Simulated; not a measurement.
Reactions of `[OH][Y]([OH])[F]`.

Program: an electronic-structure code. Geometries: PBE0-D4/def2-TZVP. ΔE: electronic, gas phase. CBS: MP2 limit from def2 TZ/QZ plus the TZ coupled-cluster correction, frozen cores. This one scheme is used for every species. Functionals use def2-TZVPP. Elements past krypton have def2 core potentials. For Y outer-core shells are correlated without core-valence functions, which leaves a few kJ/mol of doubt a bond. Each species was taken in one conformer, which may not be the lowest.

| reaction | r2SCAN-D4 (eV) | ωB97X-V (eV) |
| --- | --- | --- |
| `[OH][Y]([OH])[F]` + NH₃ → `[NH2][Y]([OH])[F]` + H₂O | 0.79 | 0.82 |
| `[OH][Y]([OH])[F]` + CH₃OH → `C[O][Y]([OH])[OH]` + H–F | 0.61 | 0.63 |
| `[OH][Y]([OH])[F]` + H–F → `[OH][Y]([F])[F]` + H₂O | -0.62 | -0.62 |
| `[OH][Y]([OH])[F]` + HCl → `[OH][Y]([F])[Cl]` + H₂O | -0.66 | -0.63 |
| `[OH][Y]([OH])[F]` + CH₄ → `[CH3][Y]([OH])[F]` + H₂O | 2.14 | 2.15 |
| `[OH][Y]([OH])[F]` + H₂O → `[OH][Y]([OH])[OH]` + H–F | 0.65 | 0.65 |
| `[OH][Y]([OH])[F]` + NH₃ → `[NH2][Y]([OH])[OH]` + H–F | 1.45 | 1.47 |
| `[OH][Y]([OH])[F]` + `CNC` → `C[N](C)[Y]([OH])[OH]` + H–F | 1.46 | 1.53 |
| `[OH][Y]([OH])[F]` + HCl → `[OH][Y]([OH])[Cl]` + H–F | -0.06 | -0.04 |
| `[OH][Y]([OH])[F]` + CH₄ → `[CH3][Y]([OH])[OH]` + H–F | 2.78 | 2.77 |

**Question.** Give the CCSD(T)/CBS values in the same order. (Estimate.)

**Answer.** The calculation gave: 0.77, 0.53, -0.56, -0.66, 2.09, 0.59, 1.36, 1.38, -0.13, 2.65 eV.

Largest T1 diagnostic: 0.015, for `[OH][Y]([F])[F]`.

Wall-clock times of runs on species here (2 to 14 atoms): PBE0-D4/def2-TZVPP single point (18 runs), 0.15 to 3.9 s each on 2 to 4 threads, plus one NVIDIA H100 GPU for one of the runs; PBE0-D4/def2-TZVP vibrational analysis (18 runs), 0.8 s to 2.4 min each on 2 to 4 threads, plus one NVIDIA H100 GPU for one of the runs. They ran on AMD EPYC 7R13 or Arm Neoverse V1 (where recorded). Some hosts and some GPUs were shared, so the times are rough. The program was a development build.
